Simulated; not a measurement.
The gradient vanishes at this geometry of B3H3O3 (charge +1), reached from a start meant as [boroxine]+.

```xyz
9

B     -0.6928     1.1649     0.2925
O     -0.7231     0.3816     1.4348
B     -0.1829    -0.8612     1.7200
O      0.4471    -1.2112     0.5574
B      0.6005    -0.5645    -0.7192
O     -0.0282     0.6846    -0.7820
H     -1.2567     2.2230     0.3210
H      0.4572    -1.3425    -1.7187
H      1.7723    -0.6551    -1.2126
```
Charge +1, spin multiplicity 4.

Is this stationary point a minimum or a saddle point for B3LYP (VWN5)/def2-TZVP, unrestricted as run? Give the evidence from the Hessian.

Minimum. Vibrational wavenumbers (cm⁻¹): 101, 205, 299, 366, 512, 599 (the lowest ones). This is an isomer of the boroxine cation: one H has moved to another boron, leaving a BH2 group and a boron without H. At this level it lies 451.5 kJ/mol above the end found at multiplicity 2, which keeps boroxine's bonds, so the difference includes the rearrangement as well as the change of spin. At this point <S²> = 3.76.
